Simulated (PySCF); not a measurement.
## cis-RuMe2(CO)4: computed shieldings and shifts

cis-RuMe2(CO)4, C6H6O4Ru, point group C1.

Cartesian coordinates in Å; atom numbers follow the order of the lines, from 1:
```xyz
17

Ru   -0.407    0.004   -0.408
C    -0.348   -0.027    1.782
H    -1.228   -0.527    2.210
H    -0.308    0.989    2.198
H     0.555   -0.560    2.112
C    -0.248   -0.001   -2.340
O    -0.116   -0.007   -3.472
C     1.782    0.008   -0.307
H     2.228    0.600   -1.119
H     2.191   -1.009   -0.378
H     2.098    0.434    0.654
C    -2.342    0.035   -0.297
O    -3.477    0.060   -0.197
C    -0.167    1.906   -0.198
O     0.037    3.009   -0.008
C    -0.226   -1.904   -0.184
O    -0.053   -3.011    0.014
```

GIAO calculations in PySCF 2.14 on the PBE0-D3(BJ)/def2-SVP structure: isolated species, scalar relativity only through the core potential, equivalent atoms averaged; basis pcSseg-1 (def2-TZVP on Ru).

**Question.** Give the isotropic shieldings (ppm) with PBE0, wB97X-D.

**Answer.** 
```json
{"atoms": "O15/O17", "environment": "oxygen bonded to C", "PBE0": "-82.4", "wB97X-D": "-84.6"}
{"atoms": "O7/O13", "environment": "oxygen bonded to C", "PBE0": "-73.1", "wB97X-D": "-76.7"}
{"atoms": "C14/C16", "environment": "carbon bonded to O, Ru", "PBE0": "-35.9", "wB97X-D": "-37.4"}
{"atoms": "C6/C12", "environment": "carbon bonded to O, Ru", "PBE0": "-26.0", "wB97X-D": "-28.7"}
{"atoms": "C2/C8", "environment": "carbon bonded to Ru, 3 H", "PBE0": "193.5", "wB97X-D": "196.5"}
{"atoms": "H3/H4/H5/H9/H10/H11", "environment": "hydrogen on a carbon bonded to Ru", "PBE0": "31.46", "wB97X-D": "31.67"}
{"atoms": "HOMO–LUMO gap (eV)", "environment": "–", "PBE0": "6.56", "wB97X-D": "10.10"}
```

**Question.** And the chemical shifts, against references computed in the same way?

**Answer.** 
| atoms | nucleus, reference | PBE0 | wB97X-D |
| --- | --- | --- | --- |
| O15/O17 | $^{17}$O, H2O | 417.0 | 417.8 |
| O7/O13 | $^{17}$O, H2O | 407.7 | 409.9 |
| C14/C16 | $^{13}$C, TMS | 220.3 | 221.9 |
| C6/C12 | $^{13}$C, TMS | 210.4 | 213.2 |
| C2/C8 | $^{13}$C, TMS | -9.1 | -12.0 |
| H3/H4/H5/H9/H10/H11 | $^{1}$H, TMS | -0.19 | -0.29 |

**Question.** Which part of the shielding of O15/O17 depends on the functional?

**Answer.** Diamagnetic: PBE0 402, wB97X-D 402 ppm; paramagnetic: PBE0 -484, wB97X-D -487 ppm. The diamagnetic part, set mainly by inner electrons, hardly moves; the paramagnetic part goes with low-lying magnetically allowed excitations and carries the spread.

Ru is described by an effective core potential, so it has no shielding of its own here; spin–orbit effects on the atoms bonded to it, which can be large, are absent, and the values of these neighbours are rough. Unscaled 17O shifts of doubly bonded oxygen tend to come out too high, by tens of ppm or more. Experimental scales use liquid or dissolved standards, which lie at an offset from isolated H2O (liquid H2O: subtract about 36 ppm).

Wall time of the runs with 17 atoms in the input: wB97X-D/pcSseg-1 Ru:def2-TZVP NMR shielding, 68 s; PBE0/pcSseg-1 Ru:def2-TZVP NMR shielding, 73 s. They ran on one thread of Arm Neoverse V2. This isn't a like-for-like benchmark. The hosts were shared, so the times are rough.
